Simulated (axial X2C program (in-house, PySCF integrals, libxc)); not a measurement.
## Levels of BAt⁺ by electron attachment to BAt²⁺ (EOM-EA-CCSD)

Calculated with an in-house all-electron X2C program for linear molecules (integrals from PySCF): two-component X2C with atomic mean-field Coulomb and Gaunt terms, Gaussian nuclei, basis At dyall-acv3z, B dyall-av3z with contracted cores.

R = 2.104 Å (near the PBE0 minimum at charge 1 of the determinant lowest at the starting distance; the state shown can have its own minimum elsewhere).

Levels of BAt⁺ obtained by attaching an electron to BAt²⁺:

```tsv
Ω	binding energy (eV)	above lowest (cm⁻¹)	attached spinor	one-particle weight
1/2	16.613	0	44% B pσ, 18% At pσ, 15% B sσ	0.92
1/2	13.626	24091	72% B pπ, 11% At dπ, 7% At pπ	0.91
3/2	13.399	25921	61% B pπ, 18% At pπ, 11% At dπ	0.89
```

**Question.** Take the first Ω = 1/2 and Ω = 3/2 rows of π character: how far apart are they, and which lies lower?

**Answer.** E(3/2) − E(1/2) = 25921 − 24091 = 1830 cm⁻¹ at EOM-EA-CCSD: regular, Ω = 1/2 lower. Splittings at this level can be off by ten to twenty per cent.

This point took 21 s on 1 thread of Arm Neoverse V2, on a shared host.

Reference electrons by ω block (each with its −ω partner): 1/2: 25, 3/2: 13, 5/2: 5, 7/2: 1. 18 electrons of BAt²⁺ correlated (inner shells frozen), 84 natural virtual spinors (a truncated set); levels can be off by some tenths of an eV. Roots sought by Ω: (1/2: 5, 3/2: 4, 5/2: 2, 7/2: 1); the list ends where they run out and leaves out roots under 60 % one-particle weight. The solver can skip a root, and states that need a further excitation, which the method places far too high, are missing though they may lie low or lowest. T1 of the reference 0.025 (Lee–Taylor). The reference was not checked to be the lowest state of its species. Number of frozen shells: At 5 s, 4 p, 2 d, 1 f; B 1 s.
